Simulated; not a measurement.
Problem. Fl, 114 electrons, occupied as [Rn] 5f14 6d10 7s2 7p2 (a chosen configuration; the ground configuration is not known). All-electron calculation, Dirac Kohn-Sham, PW91, spin-unpolarised, spherical densities, point nucleus; open shells fill j = l - 1/2 first. Program: a radial shooting solver on a logarithmic mesh with Libxc functionals. Some entries of the table are withheld. Estimate them.

| orbital | occ. | eigenvalue (hartree) | <r> (bohr) | <1/r> (bohr^-1) |
|---|---|---|---|---|
| 1s1/2 | 2 | -7459.592 | 0.009360 | 203.5 |
| 2s1/2 | 2 | -1530.239 | 0.03848 | 54.78 |
| 2p1/2 | 2 | (1) | 0.02982 | 54.24 |
| 2p3/2 | 4 | (2) | 0.04370 | 29.37 |
| 3s1/2 | 2 | (3) | 0.1026 | 18.86 |
| 3p1/2 | 2 | -390.0388 | 0.09505 | 18.62 |
| 3p3/2 | 4 | -281.9794 | 0.1198 | 12.00 |
| 3d3/2 | 4 | -253.0823 | 0.1020 | (4) |
| 3d5/2 | 6 | -235.2410 | 0.1086 | (5) |
| 4s1/2 | 2 | -118.4518 | 0.2206 | 7.928 |
| 4p1/2 | 2 | (6) | 0.2167 | 7.763 |
| 4p3/2 | 4 | (7) | 0.2616 | 5.521 |
| 4d3/2 | 4 | -63.44486 | 0.2528 | 5.354 |
| 4d5/2 | 6 | -58.59655 | 0.2644 | 5.025 |
| 4f5/2 | 6 | (8) | 0.2435 | 4.815 |
| 4f7/2 | 8 | (9) | 0.2489 | 4.693 |
| 5s1/2 | 2 | -31.25686 | 0.4355 | 3.641 |
| 5p1/2 | 2 | -26.88794 | 0.4431 | 3.507 |
| 5p3/2 | 4 | -17.90851 | 0.5304 | 2.642 |
| 5d3/2 | 4 | -11.93299 | 0.5585 | 2.441 |
| 5d5/2 | 6 | -10.69162 | 0.5839 | 2.305 |
| 6s1/2 | 2 | -5.89559 | 0.8806 | 1.627 |
| 6p1/2 | 2 | -4.30861 | 0.9386 | 1.503 |
| 5f5/2 | 6 | -3.60560 | 0.6670 | 1.948 |
| 5f7/2 | 8 | -3.33508 | 0.6828 | 1.897 |
| 6p3/2 | 4 | -2.35773 | 1.168 | 1.131 |
| 6d3/2 | 4 | -0.62354 | (10) | 0.8709 |
| 7s1/2 | 2 | -0.49723 | 2.194 | 0.5929 |
| 6d5/2 | 6 | -0.46738 | (11) | 0.8021 |
| 7p1/2 | 2 | -0.18273 | 2.818 | 0.4590 |
| 7p3/2 | 0 | -0.05322 | 4.464 | 0.2848 |

Solution. 
(1) 2p1/2 eigenvalue (hartree): -1481.608
(2) 2p3/2 eigenvalue (hartree): -1036.575
(3) 3s1/2 eigenvalue (hartree): -411.2469
(4) 3d3/2 <1/r> (bohr^-1): 11.90
(5) 3d5/2 <1/r> (bohr^-1): 10.98
(6) 4p1/2 eigenvalue (hartree): -108.5242
(7) 4p3/2 eigenvalue (hartree): -77.55343
(8) 4f5/2 eigenvalue (hartree): -40.10614
(9) 4f7/2 eigenvalue (hartree): -38.67158
(10) 6d3/2 <r> (bohr): 1.499
(11) 6d5/2 <r> (bohr): 1.620

Time and hardware: the run behind this needed 0.34 s on one thread (processor not recorded).
